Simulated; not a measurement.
Values are calculated unless marked as measured or tabulated.
Cf VIII, configuration [Rn] 5f5 (the NIST ground configuration). Code: a radial shooting solver on a logarithmic mesh with Libxc functionals. Model: Dirac Kohn-Sham, XLYP, spin-unpolarised, spherical densities, finite nucleus; open shells are shared between the two j in proportion to 2j + 1; Fermi nuclear charge, rms radius 5.84 fm (estimated from 0.836 A^(1/3) + 0.57 fm).

Normalised radial functions P(r) = r R(r) (large component), r in bohr:

```
   r/bohr * 5d3/2, o 6s1/2, + 6p3/2 (the largest magnitude, 1.36, reaches the edge; | marks zero, & curves that meet)
0.0005925                             &o
0.0006843                             &o
0.0007903                             & o
0.0009127                             & o
 0.001054                             & o
 0.001217                             & o
 0.001406                             & o
 0.001637                             & o
  0.00189                             & o
 0.002183                             &  o
 0.002521                             &  o
 0.002911                             &  o
 0.003362                             &  o
 0.003883                             &  o
 0.004485                             *+ o
 0.005179                             *+ o
 0.005981                             *+ o
 0.006908                             *+ o
 0.007978                             *+o
 0.009213                             * &
  0.01064                             *o+
  0.01229                             |&+
  0.01419                             o* +
  0.01652                            o|* +
  0.01908                           o | *+
  0.02204                          o  | * +
  0.02545                         o   |  *+
  0.02939                         o   |   &
  0.03394                        o    |   +*
   0.0392                         o   |  +  *
  0.04527                          o  | +    *
  0.05228                            o|+       *
  0.06038                            +|o        *
  0.06973                           + |  o       *
  0.08053                         +   |    o     *
    0.093                        +    |     o   *
   0.1074                        +    |     o *
    0.124                        +    |   &
   0.1433                           +*|o
   0.1668                      *  o   |+
   0.1926                  *   o      |   +
   0.2224              *     o        |      +
   0.2569              *      o       |       +
   0.2967                 *        o  |     +
   0.3426                       *     | +o
   0.3957                          +  |  *     o
    0.457                     +       |           &
   0.5278                  +          |           o        *
   0.6095                   +         |      o                  *
   0.7039                       +   o |                          *
   0.8129                  o          |+                       *
   0.9388           o                 |       +           *
    1.084       o                     |             *+
    1.252       o                     |        *         +
    1.446           o                 |    *              +
    1.684                o            | *              +
    1.944                     o       |*           +
    2.245                         o   *        +
    2.593                           o *    +
    2.995                            o*  +
    3.459                             &+
    3.994                             &
    4.613                             &
```

5d3/2: eigenvalue -239.63 eV, 2 radial nodes at r = 0.140, 0.378 bohr, <r> = 0.746 bohr, 90 % of the charge inside 1.08 bohr. 6s1/2: eigenvalue -150.46 eV, 5 radial nodes at r = 0.0137, 0.0572, 0.147, 0.322, 0.685 bohr, <r> = 1.22 bohr, 90 % of the charge inside 1.71 bohr. 6p3/2: eigenvalue -107.72 eV, 4 radial nodes at r = 0.0575, 0.161, 0.364, 0.802 bohr, <r> = 1.48 bohr, 90 % of the charge inside 2.09 bohr.

Cost: the run behind this took 0.2 s (wall time) on one thread (processor not recorded).
